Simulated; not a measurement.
A set of 12 reactions (ligand exchange), with CCSD(T)/CBS values in kJ/mol:

| reaction | ΔE |
| --- | --- |
| `F[SiH](Cl)[GeH3]` + CH₃SH → `CS[SiH](F)Cl` + GeH₄ | -58.5 |
| `OB(O)CF` + `CC(C)[TeH]` → `CC(C)[Te]B(O)O` + `CF` | -61.2 |
| `[SiH3]CC1[SiH2][SiH2]1` + `BN[SiH2]Cl` → `BN([SiH3])[SiH2]Cl` + `CC1[SiH2][SiH2]1` | -47.0 |
| `NC[NH][AlH2]` + `BS` → `B[S][AlH2]` + `NCN` | -4.5 |
| `F[SiH]([SiH3])[SiH3]` + NH₃ → `N[SiH]([SiH3])[SiH3]` + H–F | 76.7 |
| `F[Si](F)(F)BCl` + `N=C=O` → `O=C=NBCl` + `F[SiH](F)F` | -136.0 |
| `S[Si]S` + H–F → `F[Si]S` + H₂S | -54.5 |
| `S[Si]Cl` + HBr → `S[Si]Br` + HCl | -2.5 |
| `O[SiH](F)C[SiH3]` + `CC[SiH2]O` → `CC[SiH2]O[SiH3]` + `C[SiH](O)F` | -104.2 |
| `O=C[SiH2]BO` + `O[SiH3]` → `O=C[SiH2]O[SiH3]` + `BO` | -114.4 |
| `P[O][SbH2]` + H₂Se → `P[SeH]` + `[OH][SbH2]` | -26.5 |
| `C=[C]([AlH2])SC` + `NBO` → `OB[NH][AlH2]` + `C=CSC` | -72.8 |

Program: an electronic-structure code. Geometries: PBE0-D4/def2-TZVP. ΔE: electronic, gas phase. CBS: MP2 limit from def2 TZ/QZ plus the TZ coupled-cluster correction, frozen cores. Small cases extrapolate CCSD(T) itself. Functionals use def2-TZVPP. B3LYP here is the variant with VWN-RPA as its local correlation; programs differ in this. Elements past krypton have def2 core potentials. For Br, Ge, Sb, Se, Te outer-core shells are correlated without core-valence functions, which leaves a few kJ/mol of doubt a bond. Scalar relativity is left out up to krypton. Each species was taken in one conformer, which may not be the lowest.

(1) Give the mean, mean absolute and largest difference (level minus CCSD(T)/CBS, kJ/mol) for: PBE-D4, B3LYP-D4, ωB97M-V, PBE, r2SCAN, PBE0, HF/def2-TZVPP, MP2/def2-TZVPP, SCS-MP2/def2-TZVPP, HF/def2-QZVPP, MP2/def2-QZVPP, HF/CBS(def2), MP2/CBS(def2), CCSD/CBS(def2). (Best estimate.)

The largest T1 diagnostic in the set is 0.018, for `N=C=O` (customary mark 0.02).

CCSD(T)/CBS is a level of theory with its own doubt, and the functionals carry their triple-zeta basis error, so these figures describe this set and don't rank the functionals.

Results:

(1) Computed: 
```csv
level,mean,mean absolute,largest
PBE-D4,6.1,8.0,26.8
B3LYP-D4,0.9,3.3,6.7
ωB97M-V,0.8,3.5,-10.4
PBE,6.6,8.6,29.1
r2SCAN,1.6,3.3,7.4
PBE0,3.8,6.0,17.9
HF/def2-TZVPP,-5.6,13.8,-33.1
MP2/def2-TZVPP,-2.8,3.7,-11.7
SCS-MP2/def2-TZVPP,-2.6,4.8,-12.0
HF/def2-QZVPP,-6.0,14.9,-35.8
MP2/def2-QZVPP,-3.2,4.1,-11.3
HF/CBS(def2),-6.0,15.1,-36.2
MP2/CBS(def2),-3.3,4.8,-10.7
CCSD/CBS(def2),-0.7,2.5,-6.3
```

Wall times of runs on species here (2 to 16 atoms): PBE-D4/def2-TZVPP single point (47 runs), 0.2 to 4.1 s each on 2 to 4 threads, plus one NVIDIA H100 GPU for 3 of the runs; B97M-V/def2-TZVPP single point (41 runs), 0.45 to 14 s each on 2 to 4 threads, plus one NVIDIA H100 GPU for one of the runs; PBE0-D4/def2-TZVP relaxation (47 runs), 0.6 s to 2.1 min each on 2 to 4 threads, plus one NVIDIA H100 GPU for 3 of the runs; PBE0-D4/def2-TZVP vibrational analysis (41 runs), 1.2 s to 3.4 min each on 2 to 4 threads, plus one NVIDIA H100 GPU for one of the runs. They ran on various AMD EPYC, Arm Neoverse and Intel Xeon processors (where recorded). Some hosts and some GPUs were shared with other jobs. The program was a development build.
